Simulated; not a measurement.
Consider the formal loss of a carbene: `C[NH+](C)[GaH3-]` → `C[NH2+][GaH3-]` + `[CH2]` (triplet).

Computed with an electronic-structure code on PBE0-D4/def2-TZVP structures; ΔE is electronic, products minus reactants. CCSD(T)/CBS is the MP2 limit (def2-TZVPP, def2-QZVPP) plus CCSD(T) − MP2 in def2-TZVPP, frozen cores. This one scheme is used for every species. Functionals use def2-TZVPP. B3LYP here is the variant with VWN-RPA as its local correlation; programs differ in this. HSE06 is defined as in plane-wave codes. Triplets are unrestricted, without spin–orbit coupling. For Ga outer-core shells are correlated without core-valence functions, which leaves a few kJ/mol of doubt a bond. Scalar relativity is left out up to krypton.

Q: Is it downhill or uphill in electronic energy at CCSD(T)/CBS, and by how much? (Best estimate.)

A: Computed: Uphill: ΔE = +417.5 kJ/mol.

Q: What do these levels give: LDA (SPW92), B3LYP-D4, PBE, HSE06, CAM-B3LYP, HF/def2-SVP, MP2/def2-SVP, CCSD/def2-SVP, CCSD(T)/def2-SVP, MP2/def2-TZVPP, CCSD(T)/def2-TZVPP, MP2/CBS(def2)? (Best estimate.)

A: Computed: LDA (SPW92) 491.5, B3LYP-D4 409.5, PBE 412.2, HSE06 405.2, CAM-B3LYP 406.3, HF/def2-SVP 274.6, MP2/def2-SVP 408.9, CCSD/def2-SVP 392.8, CCSD(T)/def2-SVP 401.8, MP2/def2-TZVPP 419.2, CCSD(T)/def2-TZVPP 407.1, MP2/CBS(def2) 429.6 kJ/mol.

Largest T1 diagnostic among the species: 0.012.

The D4 term adds +14.3 kJ/mol with B3LYP and +7.7 kJ/mol with PBE0; it sums over pairs of atoms, weighted by their polarisabilities, and B3LYP, whose exchange is more repulsive, gets the larger term. In def2-TZVPP, CCSD(T) changes the Hartree–Fock value by +141.5 kJ/mol (the triples alone add +11.9 kJ/mol) and MP2 changes it by +153.6 kJ/mol. At CCSD(T), def2-SVP lies −15.7 kJ/mol from the extrapolated value and def2-TZVPP −10.3 kJ/mol.

Wall-clock times of runs on species here (3 to 14 atoms): PBE0-D4/def2-TZVPP single point (3 runs), 0.5 to 6 s each; B3LYP-D4/def2-TZVPP single point (3 runs), 0.66 to 8.5 s each; MP2/def2-QZVPP single point (2 runs), 34 to 43 s each; PBE0-D4/def2-TZVP vibrational analysis (3 runs), 1.9 s to 5.8 min each. They ran on 2 to 4 threads of AMD EPYC 7R13 (where recorded). Some hosts were shared, and the program was a development build.
